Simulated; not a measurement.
One composition, many first guesses: FeCl2, drawn as [Cl][Fe][Cl]. Multiplicity 5 throughout.

Atoms are numbered as in this geometry, which each start damages in one way:

```xyz
3

Fe     0.4352    -0.3487     0.4032
Cl     1.0797     0.4544    -1.3597
Cl    -1.5149    -0.1057     0.9565
```
Charge 0, spin multiplicity 5.

Calculation: CAM-B3LYP/def2-TZVP, unrestricted.

|  | start | first stationary point | final structure | point group | ΔE (kcal/mol) |
|---|---|---|---|---|---|
| A | bond Fe1-Cl2 stretched by 0.9 A | minimum | same bonds | D∞h | 0.0 |
| B | all coordinates scaled by 0.88 | minimum | same bonds | D∞h | 0.0 |
| C | all coordinates scaled by 1.25 | minimum | same bonds | D∞h | 0.0 |
| D | positions of Fe1 and Cl2 exchanged | minimum | same bonds | D∞h | 0.0 |
| E | bond Fe1-Cl3 stretched by 0.5 A | minimum | same bonds | D∞h | 0.0 |

ΔE is the electronic energy of the final structure above the lowest one found. Bonds are judged by distance (1.2 times the sum of covalent radii, 1.32 for bridging hydrogen, 1.5 where pieces are held stiffly; atoms across a flat four-ring of two O, N, S or halogen bridges, and doubly bridged s-block atoms, are not joined). An optimiser finds the nearest stationary point, so a lower structure may exist.
The multiplicity was held at 5; other spin states were not compared, and one may lie lower.
